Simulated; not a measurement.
Breaking the C4–H6 bond in C2H5Al (SMILES C=[CH][AlH2]) (multiplicity 1 held, fragments rigid). Energies count from the point at 1.089 Å.
Geometry at that point (charge 0, multiplicity 1):
```csv
atom,x (Å),y (Å),z (Å)
Al,-0.1364,0.1629,1.1626
H,-0.8151,1.5910,1.2176
H,0.1783,-0.6444,2.4857
C,0.2915,-0.5524,-0.5896
C,0.0180,0.1449,-1.6988
H,0.7594,-1.5259,-0.7301
H,0.2417,-0.2199,-2.6984
H,-0.4483,1.1257,-1.6579
```

Restricted levels (R-, RO-) in cc, def2 and unpolarised 6-31G sets keep to the state of the molecule at rest. Active spaces are followed from a long bond inwards. Levels need not reach the same state.

Cores are frozen in the correlated methods.

Run with an electronic-structure code (Gaussian orbitals). Values without a source in brackets are computed.

R-PBE/cc-pV(T+d)Z gives 130.01 kcal/mol for the energy at R = 3.485 Å.

Task: Predict the shift from PBE, with its sign, for: R-r2SCAN/cc-pV(T+d)Z, R-B3LYP/cc-pV(T+d)Z, R-wB97X-V/cc-pV(T+d)Z, R-MP2/cc-pV(T+d)Z, R-CCSD(T)/cc-pV(T+d)Z, SC-NEVPT2 on CASSCF(2,2)/cc-pV(T+d)Z, FIC-MRCISD+Q on CASSCF(2,2)/cc-pV(T+d)Z.

Result: R-r2SCAN/cc-pV(T+d)Z 7.81; R-B3LYP/cc-pV(T+d)Z 10.72; R-wB97X-V/cc-pV(T+d)Z 33.35; R-MP2/cc-pV(T+d)Z 17.00; R-CCSD(T)/cc-pV(T+d)Z -37.73; SC-NEVPT2 on CASSCF(2,2)/cc-pV(T+d)Z -22.50; FIC-MRCISD+Q on CASSCF(2,2)/cc-pV(T+d)Z -21.14 kcal/mol. 4 of 7 lie above PBE; the widest gap is to R-CCSD(T)/cc-pV(T+d)Z. That value falls well below both multireference levels because CCSD(T) on a closed-shell reference breaks down at so long a bond, where its curve typically turns over: it is a failure of the method, not the bond's true energy.

Doubts at one or more of the structures used: a restricted determinant that unrestricted orbitals would lower (R-PBE/cc-pV(T+d)Z, R-r2SCAN/cc-pV(T+d)Z, R-B3LYP/cc-pV(T+d)Z, R-wB97X-V/cc-pV(T+d)Z, R-MP2/cc-pV(T+d)Z, R-CCSD(T)/cc-pV(T+d)Z); other coupled-cluster roots lie near (R-CCSD(T)/cc-pV(T+d)Z); T1 above 0.05 (R-CCSD(T)/cc-pV(T+d)Z).

The program is an electronic-structure code.
